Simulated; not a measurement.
Values are calculated unless marked as measured or tabulated.
Polarisability of neutral seaborgium, [Rn] 5f14 6d4 7s2, at imaginary frequency. Code: a radial shooting solver on a logarithmic mesh with Libxc functionals. Model: scalar-relativistic Kohn-Sham, LDA (Slater exchange, Perdew-Wang correlation), spin-unpolarised, spherical densities, finite nucleus; Fermi nuclear charge, rms radius 5.97 fm (estimated from 0.836 A^(1/3) + 0.57 fm). Response by self-consistent Sternheimer equations with the Hartree and adiabatic LDA kernel, the relativistic mass of each level held fixed and spin-orbit coupling left out.

w (hartree),alpha1(iw) (bohr^3)
0.00266,64.41
0.0143,64.04
0.0360,62.09
0.0697,57.14
0.118,49.17
0.186,39.48
0.280,29.53
0.413,20.70
0.605,13.74
0.892,8.722
1.35,5.275
2.12,2.975
3.59,1.485
6.94,0.5800
17.5,0.1308

Static values: alpha1 = 64.43 bohr^3 (9.547 angstrom^3; uncoupled 136.3). C6 = 823.9, triple-dipole C9 = 35480 atomic units. One-pole (London) frequency 4 C6 / (3 alpha1^2) = 0.265 hartree, against 0.143 for minus the highest occupied eigenvalue. Recommended static value: 40 bohr^3 (Schwerdtfeger and Nagle, 2023 table).

Beside tabulated values, note that spin-unpolarised runs miss the spin-polarisation part of the exchange energy of open shells.

Timing: the run behind this needed 1.4 s (wall time) on one thread (processor not recorded).
